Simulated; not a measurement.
Breaking the C5–H6 bond in CH5OSb (SMILES C[O][SbH2]) (multiplicity 1 held, fragments rigid). Energies count from the point at 1.097 Å.
Geometry at that point (charge 0, multiplicity 1):
```csv
atom,x (Å),y (Å),z (Å)
Sb,-0.3916,0.2729,0.3797
H,-1.5274,-0.6889,-0.5020
H,-0.4229,1.4423,-0.8947
O,1.2163,-0.6790,-0.2641
C,1.3391,-0.9960,-1.6388
H,1.3361,-0.0961,-2.2654
H,2.2903,-1.5146,-1.7777
H,0.5293,-1.6528,-1.9785
```

R- and RO- levels are restricted; in cc, def2 and unpolarised 6-31G sets they are followed outwards from rest. Unrestricted levels (U-) break spin symmetry where that is lower. Active spaces are followed from a long bond inwards. Levels need not reach the same state.

Correlated levels freeze the cores. Filled d and f shells under p-block atoms count as core.

Run with an electronic-structure code (Gaussian orbitals).  In def2 rows elements past Kr take small-core potentials, without spin–orbit coupling.

```json
[
 {"level": "R-HF/def2-SVP", "energy at R = 3.509 Å (kcal/mol)": "177.76"},
 {"level": "U-HF/def2-SVP", "energy at R = 3.509 Å (kcal/mol)": "85.19"},
 {"level": "U-MP2/def2-SVP", "energy at R = 3.509 Å (kcal/mol)": "103.45"},
 {"level": "R-SCS-MP2/def2-SVP", "energy at R = 3.509 Å (kcal/mol)": "(withheld)"},
 {"level": "U-SCS-MP2/def2-SVP", "energy at R = 3.509 Å (kcal/mol)": "105.13"},
 {"level": "R-CCSD/def2-SVP", "energy at R = 3.509 Å (kcal/mol)": "119.10"},
 {"level": "U-CCSD(T)/def2-SVP", "energy at R = 3.509 Å (kcal/mol)": "104.17"},
 {"level": "FIC-MRCISD on CASSCF(2,2)/def2-SVP", "energy at R = 3.509 Å (kcal/mol)": "103.27"},
 {"level": "FIC-MRCISD+Q on CASSCF(2,2)/def2-SVP", "energy at R = 3.509 Å (kcal/mol)": "103.84"}
]
```

At this stretch R-CCSD ends too high (119.10 kcal/mol, against 103.84 from FIC-MRCISD+Q and 104.17 from U-CCSD(T)): this is a failure of coupled cluster on a closed-shell reference, not the bond's true energy.

Task: Fill in the missing entries.

Result: 
- R-SCS-MP2/def2-SVP, energy at R = 3.509 Å (kcal/mol): 132.21

Doubts at one or more of the structures used: a restricted determinant that unrestricted orbitals would lower (R-HF/def2-SVP, R-SCS-MP2/def2-SVP, R-CCSD/def2-SVP); a spin-contaminated determinant (U-HF/def2-SVP, U-MP2/def2-SVP, U-SCS-MP2/def2-SVP, U-CCSD(T)/def2-SVP); other coupled-cluster roots lie near (R-CCSD/def2-SVP); T1 above 0.05 (R-CCSD/def2-SVP).

The program is an electronic-structure code.
